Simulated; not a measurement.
Basis sets compared for ZnMe(nPr) (C₄H₁₀Zn). Charge 0, multiplicity 1. Geometry PBE-D4/def2-SVP. The program on 4 threads of Intel Xeon 6975P-C on a shared host; times are rough, and most runs start from earlier orbitals.

```csv
atom,x (Å),y (Å),z (Å)
Zn1,0.986,-0.499,-1.197
C2,2.623,-0.603,-2.251
H3,3.502,-0.834,-1.613
H4,2.832,0.355,-2.771
H5,2.556,-1.395,-3.026
C6,-0.660,-0.395,-0.140
C7,-0.606,0.560,1.064
C8,-1.912,0.613,1.864
H9,-0.918,-1.423,0.207
H10,-1.494,-0.100,-0.818
H11,-0.351,1.589,0.723
H12,0.223,0.268,1.747
H13,-2.177,-0.390,2.260
H14,-1.847,1.309,2.726
H15,-2.757,0.945,1.225
```

Binding counts from free atoms (Zn singlet, C triplet, H doublet) in the same basis, without a counterpoise term.

```tsv
level	functions	energy (Eh)	HOMO (eV)	LUMO (eV)	binding per atom (eV)	wall time
PBE-D4/def2-SVP	137	-1936.9593	-5.57	-0.26	3.83	0.7 s
PBE0-D4/def2-SVP	137	-1937.0205	-6.73	0.44	3.80	0.9 s
```

Estimate the rows for PBE-D4/def2-TZVP (with forces), PBE0-D4/def2-TZVP.


| level | functions | energy (Eh) | HOMO (eV) | LUMO (eV) | binding per atom (eV) | wall time |
| --- | --- | --- | --- | --- | --- | --- |
| PBE-D4/def2-TZVP (with forces) | 232 | -1937.3967 | -5.71 | -0.69 | 3.79 | 1.4 s |
| PBE0-D4/def2-TZVP | 232 | -1937.4428 | -6.81 | 0.04 | 3.75 | 1.8 s |
